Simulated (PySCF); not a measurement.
Computed with B3LYP-D3(BJ)/def2-TZVP // PBE-D3(BJ)/def2-SVP run with PySCF 2.14.0. Isolated molecules, 0 K electronic values unless said otherwise. One relaxed conformer stands for a flexible species; it need not be the lowest. B3LYP has the VWN-RPA correlation part, as in Gaussian. 

Reference species: [Zr(OH)4(pyridine)] (neutral, multiplicity 1).

```json
{
 "HOMO–LUMO gap": "5.95 eV",
 "HOMO": "-7.51 eV"
}
```

Changed species: [Zr(OH)4(O(CH3)2)] (adduct with O(CH3)2; the reference has adduct with pyridine).

### Question
Give the shifts of the HOMO–LUMO gap and HOMO.

### Answer
the HOMO–LUMO gap increases by 1.64 eV, to 7.59 eV; the HOMO falls by 0.26 eV, to -7.77 eV.
